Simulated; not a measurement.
Kinetic energies: the exact non-interacting value of the Kohn-Sham orbitals and orbital-free approximations, as 100 (|E| - |E exact|)/|E exact|, negative where the magnitude is too small. Species: Cd2+ [Kr] 4d10; Hg+ [Xe] 4f14 5d10 6s1; Zn [Ar] 3d10 4s2; P11+ [He] 2s2; Au+ [Xe] 4f14 5d10. Method: non-relativistic Kohn-Sham, LDA (Slater exchange, Perdew-Wang correlation), spin-polarised, spherical densities, point nucleus; computed with a radial shooting solver on a logarithmic mesh with Libxc functionals. Every spin shell is full or empty, so the densities are truly spherical. Functionals are evaluated on that one density, not self-consistently.

| functional | Cd2+ | Hg+ | Zn | P11+ | Au+ |
|---|---|---|---|---|---|
| exact (hartree) | 5458.19 | 18397.8 | 1774.69 | 257.146 | 17854.4 |
| Thomas-Fermi | -5.36 | -4.62 | -6.36 | -11.01 | -4.65 |
| von Weizsacker | -57.92 | -64.62 | -50.73 | -12.46 | -64.47 |
| TF + vW/9 | -0.68 | -0.69 | -0.89 | -1.28 | -0.70 |
| TF + vW/5 | +3.06 | +2.45 | +3.49 | +6.50 | +2.46 |
| APBEK | +0.12 | +0.04 | -0.03 | -1.20 | +0.03 |
| revAPBEK | +0.31 | +0.17 | +0.21 | -0.45 | +0.17 |
| Pearson | -0.93 | -0.84 | -1.30 | -5.23 | -0.85 |
| LKT | +19.47 | +15.89 | +23.27 | +48.89 | +15.96 |
| DePristo-Kress | -0.09 | -0.21 | -0.21 | -2.43 | -0.21 |

Time and hardware: 5 timed runs behind this took 0.12 to 0.41 s of wall time each (median 0.28 s), on one thread (processor not recorded).
